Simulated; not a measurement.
Task: These are the eigenvalues of the occupied orbitals of an atom or ion with whole-number occupations (hartree). All-electron calculation, non-relativistic Kohn-Sham, LDA (Slater exchange, Perdew-Wang correlation), spin-unpolarised, spherical densities, point nucleus. Program: a radial shooting solver on a logarithmic mesh with Libxc functionals.

orbital  eigenvalue
1s        -3383.358
2s        -597.4871
2p        -577.9614
3s        -162.5222
3p        -153.0457
3d        -135.3179
4s        -53.84297
4p        -49.53697
4d        -41.52607
4f        -30.49581
5s        -24.55509
5p        -22.77434

Which element is it, and in what charge state? The configuration may be excited.

Result: Z = 88, radium, charge +23: Ra23+ in [Kr] 4d10 4f14 5s2 5p3. The list shows which subshells hold electrons but not how many an open one holds; the 1s level, -3383.4 hartree, gives Z - s = 82.3 by -(Z - s)^2/2, which with screening narrows Z to a few neighbours, and the depths of the outer levels then fix element, charge and occupations together.

Time and hardware: the calculation behind this took 0.1 s of wall time on one thread (processor not recorded).
